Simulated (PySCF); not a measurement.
A series of related molecules.

All values: PBE0/pcSseg-1 (PySCF) at GFN2-xTB geometries, gas phase, one conformer each.

Question: Rank by the highest IAO charge on any atom, highest value first.
A. `C=C(CCl)[C@@H]1CCC[SiH2]1`
B. `C=C(Cl)[C@H]1CCC[SiH2][SiH2]1`
C. `C=C(Cl)[C@@H]1[SiH2]CCC1=O`
D. `C=C(Cl)[C@H]1CCC(=O)[SiH2]1`
E. `[C@H]1(C(Cl)=C)C[SiH2]C[SiH2]1`

Answer: E (+0.761 e), C (+0.745 e), A (+0.722 e), D (+0.670 e), B (+0.439 e).

Question: Rank by the lowest IAO charge on any atom, highest value first.
A. `C=C(Cl)[C@H]1CCC[SiH2][SiH2]1`
B. `C=C(CCl)[C@@H]1CCC[SiH2]1`
C. `C=C([C@H]1CCC(=O)[SiH2]1)Cl`
D. `C=C(Cl)[C@H]1C[SiH2]C[SiH2]1`

Answer: C (-0.386 e), A (-0.521 e), B (-0.538 e), D (-0.838 e).

Question: Rank by HOMO energy, lowest first.
A. `ClCC([C@@H]1CCC[SiH2]1)=C`
B. `C=C(Cl)[C@@H]1[SiH2]CCC1=O`
C. `C=C(Cl)[C@H]1CCC(=O)[SiH2]1`

Answer: A (-7.15 eV), B (-6.97 eV), C (-6.67 eV).

All values together:

| SMILES | formula | μ (D) | HOMO (eV) | LUMO (eV) | lowest IAO charge (e) | highest IAO charge (e) | lowest Hirshfeld charge (e) | highest Hirshfeld charge (e) |
| --- | --- | --- | --- | --- | --- | --- | --- | --- |
| C=C(Cl)[C@H]1C=CC[SiH2]1 | C6H9ClSi | 2.13 | -7.07 | 0.06 | -0.551 (C) | +0.758 (Si) | -0.161 (C) | +0.348 (Si) |
| C=C(CCl)[C@@H]1CCC[SiH2]1 | C7H13ClSi | 2.10 | -7.15 | -0.19 | -0.538 (C) | +0.722 (Si) | -0.159 (C) | +0.337 (Si) |
| C=C(Cl)[C@H]1CCC(=O)[SiH2]1 | C6H9ClOSi | 2.55 | -6.67 | -1.37 | -0.386 (C) | +0.670 (Si) | -0.229 (O) | +0.318 (Si) |
| C=C(F)[C@@H]1CCC[SiH2]1 | C6H11FSi | 1.77 | -6.96 | 0.48 | -0.543 (C) | +0.740 (Si) | -0.159 (C) | +0.341 (Si) |
| C=C(Cl)[C@H]1CCC[SiH2][SiH2]1 | C6H13ClSi2 | 1.67 | -7.03 | -0.32 | -0.521 (C) | +0.439 (Si) | -0.155 (C) | +0.241 (Si) |
| C=C(Cl)[C@H]1C[SiH2]C[SiH2]1 | C5H11ClSi2 | 1.80 | -7.14 | 0.14 | -0.838 (C) | +0.761 (Si) | -0.252 (C) | +0.348 (Si) |
| C=C(Cl)[C@@H]1[SiH2]CCC1=O | C6H9ClOSi | 2.30 | -6.97 | -1.01 | -0.545 (C) | +0.745 (Si) | -0.230 (O) | +0.336 (Si) |

Conformers: `[CH2:1]=[C:2]([Cl:3])[C@H:4]1[CH:5]=[CH:6][CH2:7][SiH2:8]1` with C1–C2–C4–C5 -17°; `[CH2:1]=[C:2]([CH2:3][Cl:4])[C@@H:5]1[CH2:6][CH2:7][CH2:8][SiH2:9]1` with C1–C2–C3–Cl4 -109°, C1–C2–C5–C6 10°, C2–C5–C6–C7 -168°, C5–C6–C7–C8 54°, C6–C7–C8–Si9 -38°, C7–C8–Si9–C5 11°; `[CH2:1]=[C:2]([Cl:3])[C@H:4]1[CH2:5][CH2:6][C:7](=[O:8])[SiH2:9]1` with C1–C2–C4–C5 3°, C2–C4–C5–C6 168°, C4–C5–C6–C7 -45°, C5–C6–C7–O8 -155°, C6–C7–Si9–C4 0°; `[CH2:1]=[C:2]([F:3])[C@@H:4]1[CH2:5][CH2:6][CH2:7][SiH2:8]1` with C1–C2–C4–C5 -124°, C2–C4–C5–C6 -163°, C4–C5–C6–C7 53°, C5–C6–C7–Si8 -37°, C6–C7–Si8–C4 12°; `[CH2:1]=[C:2]([Cl:3])[C@H:4]1[CH2:5][CH2:6][CH2:7][SiH2:8][SiH2:9]1` with C1–C2–C4–C5 131°, C2–C4–C5–C6 -165°, C4–C5–C6–C7 -81°, C5–C6–C7–Si8 66°, C6–C7–Si8–Si9 -45°; `[CH2:1]=[C:2]([Cl:3])[C@H:4]1[CH2:5][SiH2:6][CH2:7][SiH2:8]1` with C1–C2–C4–C5 -3°, C2–C4–C5–Si6 169°, C4–C5–Si6–C7 -37°, C5–Si6–C7–Si8 15°, Si6–C7–Si8–C4 6°; `[CH2:1]=[C:2]([Cl:3])[C@@H:4]1[SiH2:5][CH2:6][CH2:7][C:8]1=[O:9]` with C1–C2–C4–Si5 -131°, C2–C4–Si5–C6 -110°, C4–Si5–C6–C7 11°, Si5–C6–C7–C8 -29°, C6–C7–C8–O9 -140°.

Run times: 7 timed runs behind this (PBE0/pcSseg-1 NMR shielding; inputs of 17 to 22 atoms) needed 57 to 94 s of wall time each (median 77 s), on one thread of Arm Neoverse N1 or Arm Neoverse V1. The hosts were shared with other jobs.
